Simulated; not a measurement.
The numbers below are computed, except where a source is named.
All-electron atom: Po3+ in [Hg] 6p1.

Level of theory: scalar-relativistic Kohn-Sham, exchange-only r2SCAN, spin-polarised, spherical densities, finite nucleus; open shells are filled with parallel spins first (spin-orbit coupling, left out, can overturn this in heavy ions); meta-GGA in the generalised Kohn-Sham scheme; Fermi nuclear charge, rms radius 5.5628 fm (a radial shooting solver on a logarithmic mesh with Libxc functionals).

Energy parts (hartree):
total: -22181.0890
kinetic: 25237.1907
electron-nucleus: -55419.6605
Hartree: 8398.7384
exchange: -397.3577

Orbitals (lengths in bohr, moments of r in powers of bohr):
| orbital | occ. | eigenvalue (hartree) | <r> | <r^2> |
|---|---|---|---|---|
| 1s up | 1 | -3430.669 | 0.01554 | 0.0003357 |
| 1s down | 1 | -3430.668 | 0.01554 | 0.0003357 |
| 2s down | 1 | -621.2361 | 0.06538 | 0.005074 |
| 2s up | 1 | -621.2361 | 0.06538 | 0.005074 |
| 2p up | 3 | -530.1217 | 0.05968 | 0.004360 |
| 2p down | 3 | -530.1212 | 0.05968 | 0.004360 |
| 3s up | 1 | -152.0351 | 0.1686 | 0.03253 |
| 3s down | 1 | -152.0347 | 0.1686 | 0.03253 |
| 3p up | 3 | -125.9814 | 0.1710 | 0.03392 |
| 3p down | 3 | -125.9808 | 0.1710 | 0.03392 |
| 3d up | 5 | -100.1216 | 0.1552 | 0.02817 |
| 3d down | 5 | -100.1211 | 0.1552 | 0.02817 |
| 4s up | 1 | -36.44888 | 0.3700 | 0.1544 |
| 4s down | 1 | -36.44785 | 0.3700 | 0.1544 |
| 4p up | 3 | -27.87268 | 0.3949 | 0.1771 |
| 4p down | 3 | -27.87162 | 0.3949 | 0.1771 |
| 4d up | 5 | -18.12937 | 0.4141 | 0.1977 |
| 4d down | 5 | -18.12814 | 0.4141 | 0.1977 |
| 5s up | 1 | -7.46840 | 0.8130 | 0.7398 |
| 5s down | 1 | -7.46506 | 0.8133 | 0.7402 |
| 4f up | 7 | -7.45343 | 0.4291 | 0.2192 |
| 4f down | 7 | -7.45200 | 0.4291 | 0.2191 |
| 5p up | 3 | -5.03310 | 0.9224 | 0.9577 |
| 5p down | 3 | -5.03085 | 0.9224 | 0.9572 |
| 5d up | 5 | -2.27399 | 1.165 | 1.561 |
| 5d down | 5 | -2.26708 | 1.159 | 1.540 |
| 6s up | 1 | -1.59411 | 1.957 | 4.280 |
| 6s down | 1 | -1.53971 | 1.925 | 4.144 |
| 6p up | 1 | -1.08578 | 2.374 | 6.298 |
| 6p down | 0 | -1.01283 | 2.343 | 6.140 |
| 7s up | 0 | -0.55239 | 4.266 | 20.33 |
| 6d up | 0 | -0.55188 | 3.438 | 13.38 |
| 5f up | 0 | -0.37713 | 3.429 | 14.29 |

The highest occupied level is 6p up at -29.545 eV. For comparison, the ionisation energy in NIST's Atomic Spectra Database is 36 eV (theoretical). In exact Kohn-Sham theory the highest level is minus the ionisation energy, but local and semilocal functionals leave it too shallow, through self-interaction and a potential that decays too fast; potentials with the right tail come closer. Summed over all electrons, <r^2> = 44.45 bohr^2, which gives a Langevin (diamagnetic) susceptibility term of -35.2 x 10^-6 cm^3/mol. The electron density at the nucleus is 3.487e+06 e/bohr^3 (large components only). The spin density at the nucleus is -24.15 e/bohr^3 (1s -0.84, 2s 0.38, 3s 0.47, 4s 0.36, 5s 2.06, 6s -26.59). Spin moment in Bohr magnetons: 1. The density falls to 0.001 e/bohr^3 at r = 3.70 bohr.

The calculation behind this took 0.37 s of wall time on one thread (processor not recorded).
